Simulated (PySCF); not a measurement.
## Two-component Hartree-Fock for Pa⁸¹⁺ (protactinium, charge +81)

Start: [Ne]. Calculated with PySCF 2.14 in an even-tempered Gaussian basis (16 s from 76 bohr⁻², ratio 2.4; 14 p from 99 bohr⁻², ratio 2.4; 5 d from 340 bohr⁻², ratio 2.6; 4 f from 510 bohr⁻², ratio 2.6): generalised Hartree-Fock with the X2C-1e Hamiltonian and a Gaussian nucleus; one run each with spin-orbit coupling (SO) switched off, then screened by Boettger's factors.

```csv
spinor shell,electrons,"ε, spin-free (eV)","ε, screened SO (eV)",weight of nominal j (screened SO),"rms radius, screened SO (bohr)"
1s1/2,2,-121687.9,-121633.5,1.000,0.0155
2s1/2,2,-29118.3,-29104.7,1.000,0.0619
2p1/2,2,-25674.0,-28434.8,1.000,0.0518
2p3/2,4,-25674.0,-24693.0,1.000,0.0607
```

```
   quantity     spin-free   screened SO
E (hartree)  -17635.89635  -17696.68168
        M_J             0             0
       ⟨J²⟩         0.000         0.000
       ⟨L²⟩         0.000         0.091
       ⟨S²⟩         0.000         0.091
```

Breit and QED terms are absent; they matter most for the inner s and p1/2 levels.

Densities and radii are taken from the X2C orbitals without a picture-change correction, which distorts them close to the nucleus.

Without spin-orbit coupling the j labels of p, d and f shells carry no meaning; the spin-free column gives the mean over the occupied spinors of each nl shell.
